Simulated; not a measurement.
Values are calculated unless marked as measured or tabulated.
The rhodium ion Rh+, 44 electrons, occupied as [Kr] 4d8.

Code: a radial shooting solver on a logarithmic mesh with Libxc functionals. Model: Dirac Kohn-Sham, OLYP, spin-unpolarised, spherical densities, finite nucleus; open shells are shared between the two j in proportion to 2j + 1; Fermi nuclear charge, rms radius 4.4945 fm.

Energy parts (eV):
part                       energy
total                 -130250.203
kinetic                135785.838
electron-nucleus      -314995.101
Hartree                 52787.829
exchange-correlation    -3828.769

Orbitals (lengths in bohr, moments of r in powers of bohr; r(max) is where P^2 peaks):
orbital  occ.  eigenvalue (eV)   r(max)
1s1/2       2        -23030.66  0.02118
2s1/2       2        -3347.595   0.1199
2p1/2       2        -3100.490  0.09294
2p3/2       4        -2955.909  0.09702
3s1/2       2        -604.8453   0.3516
3p1/2       2        -508.1017   0.3382
3p3/2       4        -483.1804   0.3479
3d3/2       4        -312.0561   0.2894
3d5/2       6        -307.1281   0.2922
4s1/2       2         -90.1287   0.8817
4p1/2       2         -60.7991   0.9281
4p3/2       4         -56.9174   0.9530
4d3/2     3.2         -13.7306    1.138
4d5/2     4.8         -13.3238    1.150
5s1/2       0         -10.5278    2.543
5p1/2       0          -6.4188    3.394
5p3/2       0          -6.2288    3.513

The highest occupied level is 4d5/2 at -13.324 eV. The electron density at the nucleus is 1.209e+05 e/bohr^3. For comparison, the ionisation energy in NIST's Atomic Spectra Database is 18.080 eV (semi-empirical). In exact Kohn-Sham theory the highest level is minus the ionisation energy, but local and semilocal functionals leave it too shallow, through self-interaction and a potential that decays too fast; potentials with the right tail come closer.

Beside tabulated values, note that spin-unpolarised runs miss the spin-polarisation part of the exchange energy of open shells.

The run behind this took 0.14 s of wall time on one thread (processor not recorded).
